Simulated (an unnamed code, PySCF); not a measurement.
System: C$_{3}$H$_{5}$N, charge 0, singlet. C3H5N (SMILES C([N+]#[C-])C).
B3LYP-D3(BJ)/def2-TZVP minimum from the unnamed code:
```
C
H 1 1.0915
H 1 1.0915 2 107.51
N 1 1.4250 2 107.93 3 -116.18
C 4 1.1649 3 150.25 1 -177.39
C 1 1.5245 2 110.81 3 121.22
H 6 1.0897 1 110.68 2 60.22
H 6 1.0897 7 108.47 1 -121.61
H 6 1.0905 7 108.67 8 -117.97
```

Wanted: enthalpy of formation at 298 K (by atomisation, with ideal-gas terms from PySCF's Hessian at B3LYP-D3(BJ)/def2-TZVP and the atoms' measured values of the G2/97 table; no spin-orbit terms), in kcal/mol. UHF or UKS for unpaired electrons; spin-orbit terms are left out. CBS(X,Y): correlation extrapolated as X^-3, Hartree-Fock from the larger set (Q,5: extrapolated as (X+1)exp(-9√X)). A bracket is a step between two methods taken in the basis named. Functionals run without relativity, which enters their misses. 'core' is core correlation in cc-pwCVTZ, 'X2C' scalar relativity in cc-pVTZ-DK, both at CCSD(T). For partners of very few electrons the exact lower level stands in for a higher one.

Measured: 33.9 kcal/mol, 141.7 kJ/mol (CRC Handbook, as tabulated in the package chemicals); atomic spin-orbit terms, which the calculations lack, would raise the computed values.

Task: How far off this value is PBE/def2-TZVPD (unnamed code), in which direction, and which of these levels come nearer: r2SCAN/def2-TZVPD, PBE0/def2-TZVPD, wB97M-V/def2-TZVPD, CCSD(T)/CBS(cc-pVQZ,cc-pV5Z) + core + X2C?

Result: PBE gives 13.9 kcal/mol, 20.0 kcal/mol below it. Errors of the others: r2SCAN/def2-TZVPD (unnamed code) 5.8; PBE0/def2-TZVPD (unnamed code) -0.6; wB97M-V/def2-TZVPD (unnamed code) -1.3; CCSD(T)/CBS(cc-pVQZ,cc-pV5Z) + core + X2C (unnamed code) 2.2; CCSD(T)/CBS(cc-pVQZ,cc-pV5Z) + [CCSDT(Q) - CCSD(T)]/cc-pVDZ + core + X2C (unnamed code) 1.5 kcal/mol. Nearer than PBE: r2SCAN/def2-TZVPD, PBE0/def2-TZVPD, wB97M-V/def2-TZVPD, CCSD(T)/CBS(cc-pVQZ,cc-pV5Z) + core + X2C, CCSD(T)/CBS(cc-pVQZ,cc-pV5Z) + [CCSDT(Q) - CCSD(T)]/cc-pVDZ + core + X2C.
